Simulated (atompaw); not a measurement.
protactinium (Pa) PAW (atompaw): all-electron and pseudo phase curves

| Quantity | Value |
| --- | --- |
| Element | protactinium (Pa) |
| Generator | atompaw 4.2.0.5 |
| Type | PAW |
| Functional | PBEsol |
| Relativity | scalar-relativistic |
| Frozen core | [Xe] 4f14 5d10 |
| Valence charge | 13 |
| Reference configuration | 5f2 6s2 6p6 6d1 7s1 7p0 (charge +1) |
| Partial waves | 6s (bound): rc 2.85 bohr; 7s (bound): rc 2.40 bohr; 6p (bound): rc 2.50 bohr; 7p (bound, empty): rc 2.95 bohr; 6d (bound): rc 2.95 bohr; 6d channel at 3.5 Ry: rc 2.95 bohr; 5f (bound): rc 1.20 bohr; 5f channel at 1.1 Ry: rc 1.20 bohr |
| Local potential | troulliermartins scheme with l = 4 at 0 Ry, radius 2.70 bohr |
| Core correction | smooth core density matched at 2.00 bohr |
| Augmentation charge | sinc compensation charge, radius 2.35 bohr; PAW radius 2.95 bohr; waves and projectors: custom polynom2 7 10 vanderbiltortho |

The phase is arctan(r·u′/u) with u = r·R(r), unwrapped; energies in Ry, scanned from -6 to 5 Ry. A pole is an energy at which the radial function vanishes at the test radius. The pseudo phase is shifted by a multiple of π to meet the all-electron one at the reference energy, and phase errors are pseudo minus all-electron; the curves can meet again beyond the range given. Levels narrower than the energy grid can be missing from the lists of poles.

```
channel  radius (bohr)  reference energy (Ry)  poles, all-electron  poles, pseudo  unbroken range about the reference energy with phases within 0.05 rad  phase error 1 Ry above the reference energy (rad)
      s           2.95                  -0.67          -3.71, 2.46    -3.71, 3.01                                                              below 3.5                                             +0.025
      p           2.95                  -0.39          -1.77, 4.33    -1.78, 1.65                                                              below 0.4                                             -0.207
      d           2.95                  -0.58                 0.60           0.59                                                        the whole range                                             -0.001
      f           2.95                  -0.61          -0.45, 3.80    -0.45, 3.83                                                        the whole range                                             +0.000
```

A Bessel basis up to 400 Ry misses an occupied level by 0.04 Ry, so cutoffs were not judged. Note: ghost state, extra bound levels that the all-electron valence spectrum of the same l lacks: s at -91.3 eV (other channels not judged).

Phases in the d channel:

| E (Ry) | all-electron | pseudo |
| --- | --- | --- |
| -6.00 | 1.421 | 1.421 |
| -5.76 | 1.418 | 1.418 |
| -5.52 | 1.414 | 1.414 |
| -5.28 | 1.409 | 1.409 |
| -5.04 | 1.405 | 1.405 |
| -4.80 | 1.400 | 1.399 |
| -4.56 | 1.394 | 1.394 |
| -4.32 | 1.388 | 1.387 |
| -4.08 | 1.381 | 1.380 |
| -3.84 | 1.373 | 1.373 |
| -3.60 | 1.364 | 1.364 |
| -3.36 | 1.354 | 1.353 |
| -3.12 | 1.342 | 1.341 |
| -2.88 | 1.327 | 1.327 |
| -2.64 | 1.310 | 1.310 |
| -2.40 | 1.288 | 1.288 |
| -2.16 | 1.261 | 1.260 |
| -1.92 | 1.224 | 1.223 |
| -1.68 | 1.171 | 1.170 |
| -1.44 | 1.088 | 1.087 |
| -1.20 | 0.942 | 0.941 |
| -0.96 | 0.633 | 0.633 |
| -0.72 | -0.072 | -0.072 |
| -0.48 | -0.856 | -0.856 |
| -0.24 | -1.220 | -1.220 |
| 0.00 | -1.388 | -1.389 |
| 0.24 | -1.483 | -1.484 |
| 0.48 | -1.546 | -1.547 |
| 0.72 | -1.593 | -1.594 |
| 0.96 | -1.631 | -1.633 |
| 1.20 | -1.666 | -1.668 |
| 1.44 | -1.700 | -1.702 |
| 1.68 | -1.736 | -1.738 |
| 1.92 | -1.776 | -1.779 |
| 2.16 | -1.825 | -1.828 |
| 2.40 | -1.889 | -1.893 |
| 2.64 | -1.981 | -1.985 |
| 2.88 | -2.129 | -2.133 |
| 3.12 | -2.400 | -2.403 |
| 3.36 | -2.918 | -2.918 |
| 3.60 | -3.592 | -3.592 |
| 3.84 | -4.031 | -4.035 |
| 4.08 | -4.257 | -4.263 |
| 4.32 | -4.384 | -4.392 |
| 4.56 | -4.463 | -4.474 |
| 4.80 | -4.518 | -4.532 |

The atompaw run behind this took 9.8 s on one thread (processor not recorded).
